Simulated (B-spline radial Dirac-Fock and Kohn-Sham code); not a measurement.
**Compton profile of Db⁷⁵⁺**

System: the Db⁷⁵⁺ ion in the configuration [Ar] 3d10 4s2 (predicted ground configuration).

Model: the impulse approximation on relativistic Hartree-Fock (Dirac-Fock) wave functions, averaged over the configuration. Program: a radial B-spline solver. pz is in atomic units of momentum; subshell profiles are per electron, for a selection of subshells; open shells are spread over both j values by their weights.

| pz | J total | J 3s1/2 | J 3p1/2 | J 4s1/2 |
| --- | --- | --- | --- | --- |
| 3.4 | 0.6892 | 0.0409 | 0.0267 | 0.0513 |
| 4.9 | 0.6406 | 0.0359 | 0.0265 | 0.0338 |
| 7 | 0.5797 | 0.0278 | 0.0256 | 0.0171 |
| 9.9 | 0.5142 | 0.0171 | 0.0229 | 0.0109 |
| 14 | 0.4184 | 0.00745 | 0.0169 | 0.00967 |
| 20 | 0.2736 | 0.00376 | 0.00784 | 0.00305 |
| 29 | 0.1435 | 0.00333 | 0.00178 | 0.00124 |
| 41 | 0.06717 | 0.00132 | 0.000976 | 0.000670 |
| 58 | 0.02751 | 0.000204 | 0.000777 | 9.51e-05 |
| 83 | 0.01079 | 0.000111 | 0.000317 | 3.74e-05 |

Q: What is the peak value J(0), and which subshell contributes most to it?

A: J(0) = 0.7534. The 4s1/2 subshell gives the largest part, 21 %.

Mean momentum ⟨p⟩ by subshell (a.u.): 1s1/2 148, 2s1/2 52.5, 2p1/2 67.2, 2p3/2 48.6, 3s1/2 25.8, 3p1/2 30.5, 3p3/2 25.1, 3d3/2 29.9, 3d5/2 28.5, 4s1/2 16.0.

Values without a named source are computed, but for edge energies of neutral atoms, which are taken from tables.
